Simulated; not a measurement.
Geometry (Å), basis def2-TZVPD:
```xyz
3

Ga     0.00000     0.00000    -1.80752
O      0.00000     0.00000     0.00000
Ga     0.00000     0.00000     1.80752
```

Output of a run of the program:

```
Functional definition: wB97X-V
integrals: 0.11 GiB planned
1004 factors; their error is unknown
integrals: 0.14 GiB planned
241 factors; integrals over basis functions are off by at most 1.9e-4 eV
mean field: 1.42 GiB planned
mean field evaluation 1: about -106763.5724 eV, gradient 8.1e1 eV
mean field evaluation 2: about -106656.8617 eV, gradient 1.4e2 eV
mean field evaluation 4: about -106786.6124 eV, gradient 5.3e0 eV
mean field evaluation 8: about -106786.7016 eV, gradient 5.0e-2 eV
mean field evaluation 16: about -106786.9197 eV, gradient 4.4e-5 eV
mean field -106786.91969608 eV, -3924.3469160570 hartree, gradient 4.4e-5 eV, S^2 0.766750; 0 other end points of the search recorded, 0 dependent functions left out
the calculation of the forces begins
reference -106786.91969433 eV, -3924.3469159929 hartree; 35, 34 occupied and 113, 114 virtual orbitals, 1004 factors
Total energy: -106786.91969433 eV, -3924.3469159929 hartree
Atom 0 at    -0.000000    -0.000000    -1.807519 Å, force     0.000000    -0.000000     0.118471 eV/Å
Atom 1 at     0.000000     0.000000     0.000000 Å, force    -0.000000    -0.000000     0.000000 eV/Å
Atom 2 at     0.000000     0.000000     1.807519 Å, force    -0.000000     0.000000    -0.118471 eV/Å
Dipole moment:     0.000000     0.000000    -0.000000 e Å
```

Q: Write an input that produces this run.

A: Several could match; the one computed here: 
Input:
```yaml
crystal:
  periodic: [false, false, false]
  atoms:
    - {symbol: Ga, position_ang: [-0.00000000, -0.00000000, -1.80751925]}
    - {symbol: O, position_ang: [0.00000000, 0.00000000, 0.00000000]}
    - {symbol: Ga, position_ang: [0.00000000, 0.00000000, 1.80751925]}
basis:
  gaussian:
    orbitals: def2-TZVPD
hamiltonian:
  xc: {name: wB97X-V}
total_charge: 1
magnetization: {spin_polarized: true, initial_magnetization: 1}
output: {forces: true}
```
